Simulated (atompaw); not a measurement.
beryllium (Be) PAW (atompaw): all-electron and pseudo phase curves

- Element: Be
- Generator: atompaw 4.2.0.5
- Type: PAW
- Functional: PBE
- Relativity: scalar-relativistic
- Frozen core: [He]
- Valence charge: 2
- Reference configuration: 2s2 2p0
- Partial waves: 2s (bound): rc 2.40 bohr; 2s channel at 1 Ry: rc 2.40 bohr; 2p (bound, empty): rc 3.00 bohr; 2p channel at 0.25 Ry: rc 3.00 bohr; 3d channel at 0.2 Ry: rc 3.00 bohr; 3d channel at 2.8 Ry: rc 3.00 bohr
- Local potential: bessel scheme, radius 2.50 bohr
- Core correction: smooth core density matched at 2.25 bohr
- Augmentation charge: sinc compensation charge, radius 2.80 bohr; PAW radius 3.00 bohr; waves and projectors: custom polynom2 7 10 vanderbiltortho

The phase is arctan(r·u′/u) with u = r·R(r), unwrapped; energies in Ry, scanned from -2 to 5 Ry. A pole is an energy at which the radial function vanishes at the test radius. The pseudo phase is shifted by a multiple of π to meet the all-electron one at the reference energy, and phase errors are pseudo minus all-electron; the curves can meet again beyond the range given. Levels narrower than the energy grid can be missing from the lists of poles.

Task: For each channel, where are the poles, and over which energies does the pseudopotential scatter like the atom?

Result:

```csv
channel,radius (bohr),reference energy (Ry),"poles, all-electron","poles, pseudo",unbroken range about the reference energy with phases within 0.05 rad,phase error 1 Ry above the reference energy (rad)
s,3.01,-0.41,"0.21, 4.60","0.21, 4.53",the whole range,-0.000
p,3.01,-0.15,"0.48, 4.02",0.48,below 1.5,+0.002
d,3.01,0.20,2.41,2.41,below 4.1,+0.004
```

Phases in the d channel:

```json
{"E (Ry)": "-2.00", "all-electron": "1.352", "pseudo": "1.353"}
{"E (Ry)": "-1.52", "all-electron": "1.326", "pseudo": "1.327"}
{"E (Ry)": "-1.04", "all-electron": "1.289", "pseudo": "1.290"}
{"E (Ry)": "-0.56", "all-electron": "1.231", "pseudo": "1.231"}
{"E (Ry)": "-0.08", "all-electron": "1.121", "pseudo": "1.121"}
{"E (Ry)": "0.40", "all-electron": "0.844", "pseudo": "0.844"}
{"E (Ry)": "0.88", "all-electron": "-0.177", "pseudo": "-0.173"}
{"E (Ry)": "1.36", "all-electron": "-1.160", "pseudo": "-1.157"}
{"E (Ry)": "1.84", "all-electron": "-1.433", "pseudo": "-1.432"}
{"E (Ry)": "2.32", "all-electron": "-1.554", "pseudo": "-1.554"}
{"E (Ry)": "2.80", "all-electron": "-1.638", "pseudo": "-1.638"}
{"E (Ry)": "3.28", "all-electron": "-1.722", "pseudo": "-1.721"}
{"E (Ry)": "3.76", "all-electron": "-1.852", "pseudo": "-1.843"}
{"E (Ry)": "4.24", "all-electron": "-2.206", "pseudo": "-2.126"}
{"E (Ry)": "4.72", "all-electron": "-3.668", "pseudo": "-3.230"}
```

Cost: the atompaw run behind this took 0.46 s (wall time) on one thread (processor not recorded).
